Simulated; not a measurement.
The numbers below are computed, except where a source is named.
Species: B3+. Configuration: [He] (the NIST ground configuration). Level of theory: scalar-relativistic Kohn-Sham, SCAN, spin-polarised, spherical densities, finite nucleus; meta-GGA in the generalised Kohn-Sham scheme; Fermi nuclear charge, rms radius 2.406 fm (a radial shooting solver on a logarithmic mesh with Libxc functionals).

Radial electron density D(r) = 4 pi r^2 rho(r):

r (bohr),D(r) (e/bohr)
0.01269,0.1250
0.01477,0.1658
0.0172,0.2193
0.02018,0.2932
0.02349,0.3843
0.02735,0.5011
0.03209,0.6581
0.03736,0.8462
0.04349,1.079
0.05063,1.362
0.05942,1.719
0.06917,2.115
0.08053,2.562
0.09375,3.049
0.11,3.580
0.1281,4.068
0.1491,4.495
0.1736,4.811
0.2037,4.964
0.2371,4.896
0.2761,4.596
0.324,4.044
0.3771,3.348
0.4391,2.569
0.5111,1.806
0.5998,1.115
0.6983,0.6249
0.8129,0.3049
0.9464,0.1268
1.111,0.04115
1.293,0.01132

D(r) has 1 maximum, at r = 0.210 bohr.

The calculation behind this took 0.07 s (wall time) on one thread (processor not recorded).
